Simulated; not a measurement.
Reactions of BH$_{6}$NSeSi, SMILES `NB[Se][SiH3]`.

Program: an electronic-structure code. Geometries: PBE0-D4/def2-TZVP. ΔE: electronic, gas phase. CBS: MP2 limit from def2 TZ/QZ plus the TZ coupled-cluster correction, frozen cores. This one scheme is used for every species. Functionals use def2-TZVPP. For Se outer-core shells are correlated without core-valence functions, which leaves a few kJ/mol of doubt a bond. Scalar relativity is left out up to krypton. One conformer a species, not always the lowest.

```
                                                       reaction  MP2/CBS(def2) (eV)  PBE0-D4 (eV)  PBE-D4 (eV)  CCSD(T)/CBS(def2) (eV)
             `NB[Se][SiH3]` + `FCF` → `NBC(F)F` + `[SiH3][SeH]`                0.78          0.68         0.66                    0.68
  `NB[Se][SiH3]` + `[AlH2][SH]` → `[AlH2][S][SiH3]` + `NB[SeH]`               -0.01         -0.01         0.00                   -0.01
         `NB[Se][SiH3]` + `C=CNC` → `C=CN(C)[SiH3]` + `NB[SeH]`                0.03          0.13         0.15                    0.04
           `NB[Se][SiH3]` + `C[SeH]` → `C[Se][Se][SiH3]` + `BN`                0.42          0.41         0.36                    0.42
        `NB[Se][SiH3]` + `C[SiH3]` → `[SiH3]C[Se][SiH3]` + `BN`                1.17          1.19         1.17                    1.15
                     `NB[Se][SiH3]` + H₂ → `[SiH3][SeH]` + `BN`                0.54          0.44         0.48                    0.44
`NB[Se][SiH3]` + `N=C(N)[SeH]` → `N=C(N)[Se][SiH3]` + `NB[SeH]`               -0.05         -0.04        -0.04                   -0.04
                         `NB[Se][SiH3]` + H₂ → `NB[SeH]` + SiH₄                0.52          0.41         0.43                    0.41
                 `NB[Se][SiH3]` + `PS` → `NBPS` + `[SiH3][SeH]`                0.63          0.56         0.54                    0.59
                   `NB[Se][SiH3]` + HCl → `[SiH3][Se]BCl` + NH₃                0.29          0.35         0.33                    0.33
```

Largest T1 diagnostic: 0.014, for `NBPS`.

Wall times of runs on species here (2 to 14 atoms): PBE-D4/def2-TZVPP single point (23 runs), 0.1 to 11 s each; PBE0-D4/def2-TZVPP single point (23 runs), 0.05 to 14 s each; PBE0-D4/def2-TZVP relaxation (23 runs), 0.15 s to 3.5 min each; CCSD(T)/def2-TZVPP single point (23 runs), 0.1 s to 7 min each; PBE0-D4/def2-TZVP vibrational analysis (19 runs), 0.15 s to 3.8 min each. They ran on 2 to 4 threads of various AMD EPYC, Arm Neoverse and Intel Xeon processors (where recorded). Some hosts were shared, and the program was a development build.
